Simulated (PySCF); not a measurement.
**A survey of 31P NMR shifts**

[PySCF 2.14: GIAO PBE0/pcSseg-1 shieldings; GFN2-xTB geometry; relativity neglected; one computed conformer; averaged over atoms made equivalent by symmetry, fast rotation or ring inversion; gas phase]

Shieldings were converted by a linear fit to measured shifts: 31P (scatter 18.1 ppm rms vs H3PO4, solution or neat liquid). A few per cent of atoms miss by over 2 rms, more outside the fitted compound classes.

**Question.** Give the 31P shifts of `C=CP(C)(=O)C=C`, `C=P(C)(C)CCOC`, `C=Cc1cpco1`, `CCCC[P@H](=O)CC`, `C[P@]1(=O)C=CCC1`, `FC(F)=C(F)P1CCSCC1`.

**Answer.** 
```csv
compound,environment,δ (ppm)
C=CP(C)(=O)C=C,"phosphorus bonded to 3 C, O",1.2
C=P(C)(C)CCOC,phosphorus bonded to 4 C,-2.9
C=Cc1cpco1,"phosphorus bonded to 2 C, in a 5-membered ring",118.6
CCCC[P@H](=O)CC,"phosphorus bonded to 2 C, O, H",4.2
C[P@]1(=O)C=CCC1,"phosphorus bonded to 3 C, O, in a 5-membered ring",37.4
FC(F)=C(F)P1CCSCC1,"phosphorus bonded to 3 C, in a 6-membered ring",-47.5
```

**Question.** Order these by 31P shift, lowest first.
A. CCCC[P@](C)(=O)O
B. O=C1CCPCC1
C. C=Cc1cpco1
D. FC(F)(F)C[C@H]([SiH3])[SiH2]P
E. CC[P@H](=O)CCCO

**Answer.** D (-255.4 ppm, phosphorus bonded to Si, 2 H), B (-61.1 ppm, phosphorus bonded to 2 C, H, in a 6-membered ring), E (7.8 ppm, phosphorus bonded to 2 C, O, H), A (39.7 ppm, phosphorus bonded to 2 C, 2 O), C (118.6 ppm, phosphorus bonded to 2 C, in a 5-membered ring).

Run times: 11 timed runs behind this (PBE0/pcSseg-1 NMR shielding; inputs of 12 to 23 atoms) needed 17 s to 3 min of wall time each (median 64 s), on one thread of various Arm Neoverse and Intel Xeon processors (where recorded). Some hosts were shared, so the times are rough.
